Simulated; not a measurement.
PBE exchange is replaced step by step with exact exchange (0 % is PBE, 25 % PBE0; no dispersion term), basis def2-SVP. System: C₂₀H₂₈B. The state is a doublet with charge 0. Geometry: PBE-D4/def2-SVP.

Geometry of the doublet:

```
atom   x (Å)   y (Å)   z (Å)
  B1   0.751  -2.946  -1.607
  C2   2.701   0.510  -2.060
  C3   0.204  -2.963   0.973
  C4  -1.572  -2.160  -0.602
  C5  -0.068  -0.078  -0.624
  C6  -2.660   0.069  -0.274
  C7  -0.975  -0.743   1.448
  C8  -1.413   2.166  -0.588
  C9   1.093  -0.629   0.335
 C10   2.765   1.357   0.337
 C11   0.335   1.453   1.119
 C12   0.992   2.205  -1.234
 C13  -2.114   1.491   1.734
 C14  -0.314  -3.027  -0.470
 C15   2.429   1.655  -1.140
 C16   0.363  -1.493   1.392
 C17  -1.369  -0.731  -0.051
 C18  -0.060   1.468  -0.379
 C19  -2.511   1.501   0.245
 C20  -0.790   0.730   1.920
 C21   1.630   0.626   1.065
 H22   1.878  -3.376  -1.423
 H23   0.433  -2.617  -2.738
 H24   2.184   0.435  -3.030
 H25   3.574  -0.140  -1.896
 H26   1.178  -3.487   1.063
 H27  -0.501  -3.463   1.675
 H28  -1.889  -2.090  -1.665
 H29  -2.421  -2.617  -0.044
 H30   0.088  -0.328  -1.693
 H31  -2.918   0.082  -1.356
 H32  -3.493  -0.456   0.243
 H33  -1.737  -1.249   2.082
 H34  -1.688   2.147  -1.665
 H35  -1.302   3.237  -0.310
 H36   1.889  -1.183  -0.204
 H37   3.701   0.761   0.399
 H38   2.968   2.312   0.870
 H39   0.488   2.478   1.526
 H40   0.658   2.210  -2.294
 H41   0.992   3.269  -0.907
 H42  -2.916   1.013   2.338
 H43  -2.012   2.534   2.106
 H44  -0.588  -4.098  -0.715
 H45   3.110   2.487  -1.463
 H46   0.895  -1.453   2.366
 H47  -3.467   2.051   0.117
 H48  -0.505   0.721   2.995
 H49   1.984   0.359   2.083
```

Single mean-field runs in def2-SVP are fitted with def2-universal-jkfit.

HOMO and LUMO are taken over both spins.

```csv
exact exchange (%),HOMO (eV),LUMO (eV),gap (eV),⟨S²⟩
0,-4.29,-2.20,2.10,0.754
5,-4.57,-1.95,2.62,0.754
10,-4.85,-1.71,3.14,0.754
15,-5.13,-1.48,3.65,0.754
25,-5.69,-1.02,4.67,0.755
35,-6.25,-0.58,5.68,0.755
50,-7.10,0.06,7.16,0.756
```

Time and hardware: 7 timed runs behind this (inputs of 49 atoms) took 11 to 13 s of wall time each (median 13 s), on one NVIDIA H100 GPU, with 2 threads of AMD EPYC 7R13. For example: PBE-D4/def2-SVP single point, 13 s. Launch command: `dft run in.yaml --threads 2 --pin off --events-out ev --progress --plain --max-ram 32768MiB --backend cuda --devices 0, --max-vram 18GiB`. The hosts and some GPUs were shared, and the program was a development build.
